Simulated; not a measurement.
`[SiH3]OC[SiH2]Cl` + `F[SiH]1CO1` → `Cl[SiH2][SiH]1CO1` + `FCO[SiH3]`  (redistribution)

Computed with an electronic-structure code on PBE0-D4/def2-TZVP structures; ΔE is electronic, products minus reactants. CCSD(T)/CBS adds triple-zeta CCSD(T) − MP2 to the extrapolated MP2 energy (def2 sets, frozen cores). DFT in def2-TZVPP. B3LYP here is the variant with VWN-RPA as its local correlation; programs differ in this. Each species was taken in one conformer, which may not be the lowest.

`[SiH3]OC[SiH2]Cl`:

Cartesian coordinates in Å:
```
Si 1.079 1.707 0.940
O -0.106 0.744 0.319
C 0.185 -0.541 -0.211
Si -1.449 -1.262 -0.801
Cl -1.078 -3.133 -1.577
H 2.099 2.010 -0.102
H 1.759 1.025 2.075
H 0.412 2.947 1.397
H 0.636 -1.196 0.547
H 0.895 -0.479 -1.047
H -2.395 -1.403 0.329
H -2.035 -0.421 -1.870
```

`F[SiH]1CO1`:

```xyz
7

F    -1.472   -1.491   -0.416
Si   -0.828   -0.108    0.009
C     0.943    0.098    0.163
O     0.198    0.617   -1.037
H    -1.881    0.693    0.647
H     1.412    0.895    0.735
H     1.628   -0.705   -0.102
```

`Cl[SiH2][SiH]1CO1`:

```xyz
10

Cl   -2.460    1.795    0.951
Si   -0.653    0.898    1.381
Si    0.348    0.333   -0.646
C     0.537   -1.401   -1.140
O     1.666   -0.693   -0.536
H     0.157    1.860    2.169
H    -0.907   -0.320    2.188
H     0.439    1.416   -1.656
H     0.163   -2.219   -0.529
H     0.709   -1.668   -2.181
```

`FCO[SiH3]`:

Z-matrix (Å, degrees):
```
C
O 1 1.369
F 1 1.378 2 110.6
H 1 1.098 2 111.9 3 118.7
H 1 1.092 2 108.7 3 -117.9
Si 2 1.660 1 124.0 3 -63.6
H 6 1.480 2 105.6 1 -159.4
H 6 1.482 2 111.6 1 80.8
H 6 1.488 2 109.0 1 -40.2
```

| level | ΔE (kJ/mol) | difference from CCSD(T)/CBS |
| --- | --- | --- |
| PBE0-D4 | 161.6 | -23.2 |
| B3LYP-D4 | 174.5 | -10.3 |
| ωB97X-V | 173.4 | -11.4 |
| B2PLYP | 182.2 | -2.6 |
| MP2/def2-TZVPP | 193.9 | 9.1 |
| SCS-MP2/def2-TZVPP | 191.2 | 6.4 |
| CCSD/def2-TZVPP | 183.7 | -1.1 |
| HF/def2-QZVPP | 189.8 | 5.0 |
| MP2/def2-QZVPP | 197.2 | 12.4 |
| MP2/CBS(def2) | 198.1 | 13.3 |
| CCSD(T)/CBS | 184.8 | 0 |

Largest T1 diagnostic among the species: 0.014.

From PBE to PBE0 (25 % exact exchange), in def2-TZVPP and without D4, ΔE moves by +8.8 kJ/mol.

CCSD(T)/CBS has its own doubt, a few kJ/mol and more with outer-core shells, so smaller differences from it don't rank the levels.

Wall times of runs on species here (7 to 12 atoms): PBE0-D4/def2-TZVPP single point (4 runs), 1.9 to 4.9 s each on 2 to 4 threads; B3LYP-D4/def2-TZVPP single point (4 runs), 2.6 to 7.5 s each on 2 to 4 threads; wB97X-V/def2-TZVPP single point (4 runs), 6 to 12 s each on 2 to 4 threads; PBE0-D4/def2-TZVP relaxation (4 runs), 17 s to 2.7 min each on 2 to 4 threads; PBE0-D4/def2-TZVP vibrational analysis (2 runs), 62 s to 2 min each on 2 threads; CCSD(T)/def2-TZVPP single point (4 runs), 33 s to 4.9 min each on 2 to 4 threads. They ran on Arm Neoverse V1 or Arm Neoverse V2. The hosts were shared, and the program was a development build.
